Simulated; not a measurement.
Computed with an electronic-structure code on PBE0-D4/def2-TZVP structures; ΔE is electronic, products minus reactants. CCSD(T)/CBS is the MP2 limit (def2-TZVPP, def2-QZVPP) plus CCSD(T) − MP2 in def2-TZVPP, frozen cores. DFT in def2-TZVPP. Scalar relativity is left out up to krypton.

Reaction (formal exchange of groups at the Si–C bond): `[SiH3]C#CC=S` + `C[O][ZnH]` → `[SiH3][O][ZnH]` + `CC#CC=S`

```tsv
level	ΔE (kJ/mol)
PBE-D4	-154.6
CAM-B3LYP-D4	-169.3
BLYP	-154.9
r2SCANh	-169.1
```

Q: What does CCSD(T)/CBS give? (An estimate is asked.)

A: The calculation gave: -167.4 kJ/mol. The listed levels differ from it by 12.8, -1.9, 12.5, -1.7 kJ/mol.

Largest T1 diagnostic among the species: 0.017.

From PBE to PBE0 (25 % exact exchange), in def2-TZVPP and without D4, ΔE moves by −9.9 kJ/mol. In def2-TZVPP, CCSD(T) changes the Hartree–Fock value by +14.7 kJ/mol (the triples alone add +3.3 kJ/mol) and MP2 by +7.8 kJ/mol. At CCSD(T), def2-SVP lies +8.8 kJ/mol from the extrapolated value and def2-TZVPP +2.3 kJ/mol.

Wall-clock times of runs on species here: CCSD(T)/def2-TZVPP single point (2 runs), 2 to 2.7 min each. They ran on 2 threads of Arm Neoverse V1 or Arm Neoverse V2. Shared hosts; development build.
